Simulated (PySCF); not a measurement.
**Vertical excitation energies**

Species: CH₉ClSi₃.
SMILES: `C[SiH2][SiH2][SiH2]Cl`

Theory: PySCF 2.14.0, density-fitted response routines, TDDFT B3LYP/def2-SVPD, vertical, gas phase, core orbitals frozen in the response. Geometry: PBE0-D3(BJ)/def2-SVP, one conformer, isolated molecule. Torsions of this conformer, `[CH3:1][SiH2:2][SiH2:3][SiH2:4][Cl:5]`: C1–Si2–Si3–Si4 41°, Si2–Si3–Si4–Cl5 44°.

```json
{"state": "S1", "E (eV)": "5.85", "ν̃ (cm⁻¹)": "47210", "f": "0.024", "main configurations (H = HOMO, L = LUMO)": "H→L (92%)"}
{"state": "S2", "E (eV)": "6.33", "ν̃ (cm⁻¹)": "51020", "f": "0.043", "main configurations (H = HOMO, L = LUMO)": "H→L+1 (84%)"}
{"state": "S3", "E (eV)": "6.50", "ν̃ (cm⁻¹)": "52410", "f": "0.032", "main configurations (H = HOMO, L = LUMO)": "H-1→L (83%)"}
{"state": "S4", "E (eV)": "6.66", "ν̃ (cm⁻¹)": "53680", "f": "0.065", "main configurations (H = HOMO, L = LUMO)": "H→L+2 (83%)"}
{"state": "S5", "E (eV)": "6.77", "ν̃ (cm⁻¹)": "54580", "f": "0.0089", "main configurations (H = HOMO, L = LUMO)": "H-2→L (92%)"}
{"state": "S6", "E (eV)": "6.97", "ν̃ (cm⁻¹)": "56210", "f": "0.012", "main configurations (H = HOMO, L = LUMO)": "H-1→L+1 (77%), H→L+3 (14%)"}
{"state": "S7", "E (eV)": "7.08", "ν̃ (cm⁻¹)": "57140", "f": "0.129", "main configurations (H = HOMO, L = LUMO)": "H→L+3 (64%), H-1→L+1 (16%), H-1→L+2 (11%)"}
{"state": "S8", "E (eV)": "7.21", "ν̃ (cm⁻¹)": "58140", "f": "0.020", "main configurations (H = HOMO, L = LUMO)": "H→L+4 (91%)"}
{"state": "S9", "E (eV)": "7.23", "ν̃ (cm⁻¹)": "58340", "f": "0.197", "main configurations (H = HOMO, L = LUMO)": "H-1→L+2 (74%), H→L+3 (12%)"}
{"state": "S10", "E (eV)": "7.42", "ν̃ (cm⁻¹)": "59880", "f": "0.0008", "main configurations (H = HOMO, L = LUMO)": "H-3→L (75%), H-2→L+1 (11%)"}
```

Triplets (Tamm–Dancoff): T1 5.31 eV, H→L (93%); T2 5.73 eV, H→L+1 (86%); T3 6.02 eV, H→L+2 (84%); T4 6.16 eV, H-1→L (68%), H→L+2 (8%).

The lowest singlet lies at 5.85 eV (212 nm, ultraviolet) and is weak; its leading configuration is HOMO→LUMO (92%). The strongest level in the table is S9 at 7.23 eV (171 nm, f = 0.197). Löwdin shares by element: HOMO silicon 67%, chlorine 11% (atoms not listed hold the other 22%); LUMO silicon 49% or more, chlorine 19%, hydrogen 7% or more (atoms not listed hold the other 25%). The listed states span 1.57 eV, and the widest gap between neighbours is 0.47 eV (S1 to S2). Of the 10 states listed, 8 reach f = 0.01 and none stays under 0.0005. Orbital energies (eV): HOMO-3 -9.12, HOMO-2 -8.72, HOMO-1 -8.27, HOMO -7.65, LUMO -0.88, LUMO+1 -0.45, LUMO+2 -0.18. The vertical ionisation energy (ΔSCF) is 9.55 eV, 2.12 eV above S10. Singlets were solved by full linear response, triplets in the Tamm–Dancoff approximation.

Run on one thread of an Arm Neoverse V2, no GPU (shared host).
